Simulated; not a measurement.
The numbers below are computed, except where a source is named.
Species: Rn75+. Configuration: [Ne] 3s1 (the NIST ground configuration).

Level of theory: Dirac Kohn-Sham, relativistic LDA (MacDonald-Vosko exchange, VWN5 correlation), spin-unpolarised, spherical densities, finite nucleus; Fermi nuclear charge, rms radius 5.6915 fm (a radial shooting solver on a logarithmic mesh with Libxc functionals).

Energy parts (hartree):
| part | energy |
|---|---|
| total | -15865.1006 |
| kinetic | 19615.3854 |
| electron-nucleus | -36430.5682 |
| Hartree | 1068.4784 |
| exchange-correlation | -118.3962 |

Orbitals (lengths in bohr, moments of r in powers of bohr; r(max) is where P^2 peaks):
| orbital | occ. | eigenvalue (hartree) | <1/r> | <r^2> | r(max) | small-component weight |
|---|---|---|---|---|---|---|
| 1s1/2 | 2 | -3857.312 | 108.7 | 0.0003178 | 0.009175 | 1.08e-01 |
| 2s1/2 | 2 | -907.3614 | 27.52 | 0.004598 | 0.05351 | 2.58e-02 |
| 2p1/2 | 2 | -887.5456 | 27.42 | 0.003193 | 0.03870 | 2.58e-02 |
| 2p3/2 | 4 | -784.6130 | 21.35 | 0.004289 | 0.04668 | 2.26e-02 |
| 3s1/2 | 1 | -375.1450 | 11.08 | 0.02570 | 0.1434 | 1.04e-02 |
| 3p1/2 | 0 | -368.2959 | 11.00 | 0.02267 | 0.1321 | 1.03e-02 |
| 3p3/2 | 0 | -339.6771 | 9.308 | 0.02697 | 0.1458 | 9.49e-03 |
| 4s1/2 | 0 | -202.2459 | 5.869 | 0.08698 | 0.2823 | 5.58e-03 |

The highest occupied level is 3s1/2 at -10208.2 eV. Summed over all electrons, <r^2> = 0.05908 bohr^2, which gives a Langevin (diamagnetic) susceptibility term of -0.0468 x 10^-6 cm^3/mol. The electron density at the nucleus is 3.62e+06 e/bohr^3.

The run behind this took 0.05 s of wall time on one thread (processor not recorded).
